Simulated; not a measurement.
Consider the formal exchange of groups at a C–B bond: `BC[CH2][SbH2]` + CH₄ → `CC[CH2][SbH2]` + BH₃.

Program: an electronic-structure code. Geometries: PBE0-D4/def2-TZVP. ΔE: electronic, gas phase. CCSD(T)/CBS adds triple-zeta CCSD(T) − MP2 to the extrapolated MP2 energy (def2 sets, frozen cores). This one scheme is used for every species. Functionals use def2-TZVPP. Elements past krypton have def2 core potentials. For Sb outer-core shells are correlated without core-valence functions, which leaves a few kJ/mol of doubt a bond. One conformer a species, not always the lowest.

`BC[CH2][SbH2]`:

Z-matrix (Å, degrees):
```
C
C 1 1.544
B 1 1.550 2 96.3
H 1 1.091 2 109.6 3 -120.2
H 1 1.091 2 109.6 3 120.2
Sb 2 2.177 1 115.1 3 -179.7
H 2 1.094 1 112.1 3 -59.9
H 2 1.094 1 112.0 3 60.5
H 3 1.199 1 120.3 2 86.1
H 3 1.199 1 120.4 2 -85.9
H 6 1.711 2 93.4 1 -45.5
H 6 1.711 2 93.3 1 46.0
```

CH₄:

```xyz
5

C     0.000    0.000    0.000
H    -0.727    0.516   -0.627
H    -0.522   -0.636    0.714
H     0.601    0.733    0.538
H     0.649   -0.613   -0.625
```

`CC[CH2][SbH2]`:

```xyz
13

C    -0.629   -1.321   -1.100
C     0.200   -0.213   -0.466
C    -0.420    0.317    0.814
Sb    0.680    1.902    1.801
H    -1.633   -0.967   -1.350
H    -0.167   -1.690   -2.019
H    -0.738   -2.169   -0.418
H     1.209   -0.582   -0.258
H     0.323    0.608   -1.180
H    -0.531   -0.480    1.556
H    -1.422    0.715    0.630
H     0.941    2.774    0.351
H     2.188    1.108    1.636
```

BH₃:

Cartesian coordinates in Å:
```
B 0.000 0.000 0.000
H 0.301 0.795 -0.838
H -0.328 -1.103 -0.315
H 0.027 0.308 1.153
```

CCSD(T)/CBS gives +49.2 kJ/mol.

(1) Another level gave +55.8 kJ/mol. Which?
A. CCSD/def2-TZVPP
B. PBE0/def2-TZVPP
C. B2PLYP/def2-TZVPP
D. PBE-D4/def2-TZVPP

Largest T1 diagnostic among the species: 0.013.

Answers

(1) B. PBE0 55.8, B2PLYP 51.4, CCSD/def2-TZVPP 45.6, PBE-D4 60.8 kJ/mol.

In def2-TZVPP, CCSD(T) changes the Hartree–Fock value by +12.8 kJ/mol (the triples alone add +2.4 kJ/mol) and MP2 changes it by +15.1 kJ/mol. From PBE to PBE0 (25 % exact exchange), in def2-TZVPP and without D4, ΔE moves by −5.5 kJ/mol.

CCSD(T)/CBS has its own doubt, a few kJ/mol and more with outer-core shells, so smaller differences from it don't rank the levels.

Wall-clock times of runs on species here (4 to 13 atoms): PBE-D4/def2-TZVPP single point (4 runs), 0.3 to 3.3 s each; PBE0-D4/def2-TZVPP single point (4 runs), 0.25 to 4 s each; PBE0-D4/def2-TZVP vibrational analysis (3 runs), 1.7 s to 2.8 min each; PBE0-D4/def2-TZVP relaxation (4 runs), 0.85 to 32 s each; CCSD(T)/def2-TZVPP single point (4 runs), 0.55 s to 4 min each. They ran on 2 to 4 threads of Arm Neoverse V1 or Intel Xeon Platinum 8259CL (where recorded). Some hosts were shared, and the program was a development build.
